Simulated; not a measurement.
Consider the formal hydrolysis of a B–N bond: `CSB(N)F` + H₂O → `CSB(O)F` + NH₃.

Computed with an electronic-structure code on PBE0-D4/def2-TZVP structures; ΔE is electronic, products minus reactants. CCSD(T)/CBS is the MP2 limit (def2-TZVPP, def2-QZVPP) plus CCSD(T) − MP2 in def2-TZVPP, frozen cores. This one scheme is used for every species. One conformer a species, not always the lowest.

```tsv
level	ΔE (kJ/mol)
SCS-MP2/def2-TZVPP	-23.2
SCS-MP2/def2-QZVPP	-21.3
HF/CBS(def2)	-27.1
CCSD/CBS(def2)	-20.2
```

(1) What does CCSD(T)/CBS give? (Estimate.)

Largest T1 diagnostic among the species: 0.012.

Answers

(1) Computed: -20.2 kJ/mol. The listed levels differ from it by -3.0, -1.1, -6.9, 0.0 kJ/mol.

In def2-TZVPP, CCSD(T) changes the Hartree–Fock value by +3.7 kJ/mol (the triples alone add +0.0 kJ/mol) and MP2 changes it by +5.5 kJ/mol.

CCSD(T)/CBS has its own doubt, a few kJ/mol and more with outer-core shells, so smaller differences from it don't rank the levels.

Wall times of runs on species here (3 to 10 atoms): PBE0-D4/def2-TZVPP single point (4 runs), 0.2 to 4.3 s each; CCSD(T)/def2-TZVPP single point (4 runs), 0.3 s to 3.3 min each. They ran on 2 to 4 threads of AMD EPYC 7R13 or Arm Neoverse V1 (where recorded). Some hosts were shared, and the program was a development build.
